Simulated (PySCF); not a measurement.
**How methods differ on the excitation energy of No²⁺**

No²⁺ [Rn] 5f14 (1S) → No²⁺ [Rn] 5f13 7s1 (3F), as a difference of total energies. Computed with PySCF 2.14 in cc-pVDZ-X2C (9s8p6d4f1g, 100 functions), with the spin-free X2C one-electron Hamiltonian (Gaussian nucleus). Correlated levels: valence: [Xe] 4f14 5d10 frozen; valence and next inner shell: [Kr] 4d10 4f14 frozen. The calculations carry no spin-orbit coupling.

| method | excitation energy (cm⁻¹) |
| --- | --- |
| UHF | 36679 |
| LDA | 57330 |
| PBE | 55807 |
| PBE0 | 53193 |
| MP2 (valence) | 57751 |
| SCS-MP2 (valence) | 55317 |
| MP2 (valence and next inner shell) | 56656 |
| SCS-MP2 (valence and next inner shell) | 53985 |

A first-order spin-orbit estimate (lowest level to lowest level, LS coupling) adds -1.088 eV.

The basis was made for the ground configuration and has no added diffuse functions, so the excitation energy can come out too high.
